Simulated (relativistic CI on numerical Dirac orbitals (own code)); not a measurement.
What each ingredient does to the levels of Hs LXIII

Base calculation: Dirac-Coulomb-Breit CI, separate exchange-only KLI orbitals for each configuration, model QED (radiative potential, 1s self-energy scaled to tabulated hydrogen-like ionisation energies), unscaled Slater integrals.

Configurations in the expansion (outside the closed core [Ar] 3d10): 4s²4p⁶4d¹⁰, 4s²4p⁶4d⁹4f, 4s²4p⁵4d¹⁰4f, 4s4p⁶4d¹⁰4f, 4s²4p⁶4d⁹5s, 4s²4p⁶4d⁹5p, 4s²4p⁶4d⁹5d, 4s²4p⁵4d¹⁰5s, 4p⁶4d¹⁰4f², 4p⁶4d⁹4f³, 4p⁵4d¹⁰4f³, 4p⁶4d⁹4f²5s, 4p⁶4d⁹4f²5p, 4p⁶4d⁹4f²5d. Double excitations out of closed p, d and f shells are left out; levels of such configurations are missing from the list, as are those of other unlisted configurations, and high levels can miss mixing partners. These lack a partner that the ground configuration has and come out too high: 4s²4p⁵4d¹⁰5s.

Variants: (1) P86 correlation estimate; (2) Breit term removed; (3) QED terms removed. Shifts of the energy above 4s²4p⁶4d¹⁰ ¹S0, in eV, for the lowest level and the first level of each name with at least 55 % of one term (blank where a level changes its place among those of its configuration and J or its character, or is not in the variant):

```tsv
Level	Base	Δ(1)	Δ(2)	Δ(3)
4s²4p⁶4d¹⁰ ¹S0	0.00	0.00	0.00	0.00
4s²4p⁶4d⁹4f ³P°0	356.60	+2.56	+0.96	+0.31
4s²4p⁶4d⁹4f ³P°1	363.16	+2.56	+1.29	+0.31
4s²4p⁶4d⁹4f ³H°6	403.79	+2.56	+3.11	+0.19
4s²4p⁶4d⁹4f ³F°4	412.82	+2.56	+2.68	+0.19
4s²4p⁶4d⁹4f ³G°5	415.78	+2.56	+2.75	+0.19
4s²4p⁶4d⁹4f ³H°4	490.96	+2.56	+3.69	+0.08
4s²4p⁶4d⁹4f ³G°3	503.86	+2.56	+3.35	+0.08
4s²4p⁶4d⁹4f ¹P°1	544.87	+2.56	+3.19	+0.10
4s²4p⁵4d¹⁰4f ³D1	829.53	+2.78	+4.32	+1.56
4s²4p⁵4d¹⁰4f ³G5	872.34	+2.78	+5.96	+1.44
4s²4p⁵4d¹⁰4f ³F4	883.71	+2.78	+5.71	+1.44
4s²4p⁵4d¹⁰4f ¹D2	885.18	+2.78	+5.51	+1.45
4s²4p⁶4d⁹5s ³D3	1145.87	+1.82	-0.24	-2.71
```

At this charge energies of transitions that change n are usually good to better than 1 %, and those within a shell (Δn = 0) to a few per cent.

Ionisation energy from the two ground configurations alone: base 4339.01 eV; P86 correlation estimate 4341.48 eV; Breit term removed 4342.56 eV. The NIST ASD value (theoretical) is 4339 eV.

LS names give the leading component of a level, which can be under half, so a name can repeat, a term be missing and a line seem to break the LS rules.

Cost: 4 timed runs behind this took 2.3 to 3.4 s of wall time each, on one thread of Arm Neoverse N1. The hosts were shared with other jobs.
